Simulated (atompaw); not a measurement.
PBE PAW (atompaw) dataset for hafnium (Hf), scalar-relativistic all-electron reference.

atompaw 4.2.0.5 input, output lines left out:

```
Hf 72
GGA-PBE scalarrelativistic loggrid 2001 logderivrange -7 5 301
6 6 5 4 0 0
6 0 1
6 1 0
5 2 3
0 0 0
c
c
c
c
v
v
c
c
c
v
v
c
c
v
v
3
2.90 2.25 2.90 1.60
n
n
y
3.4
n
y
-0.4
n
custom polynom2 7 10 vanderbiltortho sinc
4 1 ultrasoft
1.70
2.05
2.20
0.50
2.90
2.90
0.70
0.70
```

All-electron outer shells of the reference configuration (PBE, scalar-relativistic, ld1.x):

```json
{"shell": "4p", "level (eV)": "-377.73", "outermost node (bohr)": "0.25", "outermost maximum (bohr)": "0.46"}
{"shell": "4d", "level (eV)": "-205.31", "outermost node (bohr)": "0.23", "outermost maximum (bohr)": "0.47"}
{"shell": "5s", "level (eV)": "-65.63", "outermost node (bohr)": "0.55", "outermost maximum (bohr)": "1.01"}
{"shell": "5p", "level (eV)": "-34.30", "outermost node (bohr)": "0.60", "outermost maximum (bohr)": "1.16"}
{"shell": "4f", "level (eV)": "-15.47", "outermost node (bohr)": "–", "outermost maximum (bohr)": "0.45"}
{"shell": "6s", "level (eV)": "-4.74", "outermost node (bohr)": "1.37", "outermost maximum (bohr)": "2.96"}
{"shell": "5d", "level (eV)": "-1.99", "outermost node (bohr)": "0.67", "outermost maximum (bohr)": "1.73"}
{"shell": "6p", "level (eV)": "-1.28", "outermost node (bohr)": "1.67", "outermost maximum (bohr)": "4.26"}
```

Q: Does the generator finish with these settings?

A: No. atompaw 4.2.0.5 stopped with "atompaw: The overlap operator has at least one negative eigenvalue!": the overlap operator built from these waves and projectors is not positive definite.

The atompaw run behind this lasted 6.5 s of wall time on one thread (processor not recorded).
